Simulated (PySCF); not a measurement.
**Working with the constants of NaAc**

RHF-CCSD(T) constants of NaAc, singlet, about 0.0 electrons in the 5f shell (Mulliken) (PySCF, spin-free X2C with a Gaussian nucleus, basis sets Na ANO-RCC-VDZP, Ac ANO-RCC-VDZP; masses 22.9898 and 227.0277 u):

```
ωe                      : 118.8 cm⁻¹
ωexe                    : 0.666 cm⁻¹
Be                      : 0.055599 cm⁻¹
αe                      : 0.000320 cm⁻¹
D (centrifugal)         : 4.87e-08 cm⁻¹
De to Na + Ac (6d1 7s2) : 0.56 eV
```

Problem. Give the vibrational terms G(v) and spacings up to v = 6.

Solution. G(v) = ωe(v+½) − ωexe(v+½)².

```tsv
v	G(v) (cm⁻¹)	G(v) − G(v−1)	Bv (cm⁻¹)
0	59.2		0.05544
1	176.7	117.5	0.05512
2	292.8	116.1	0.05480
3	407.6	114.8	0.05448
4	521.1	113.5	0.05416
5	633.3	112.1	0.05384
6	744.1	110.8	0.05352
```

Problem. How well does the Morse estimate ωe²/(4ωexe) reproduce De, and what is D0?

Solution. It gives 0.66 eV, 117 % of the computed De. D0 = De − G(0) = 0.56 − 0.01 = 0.55 eV.

Correlated steps freeze 35 core orbitals. Correlated levels converge slowly with the basis: in double zeta they bind strong bonds too weakly, by up to about 1 eV, and carry superposition errors of some tenths. Spin–orbit coupling is left out, which matters for elements this heavy, above all for dissociation energies. Where the molecule has an RHF reference, its open-shell atoms are computed with UHF. The CCSD T1 diagnostic is raised, a sign that a single reference may not be enough here.
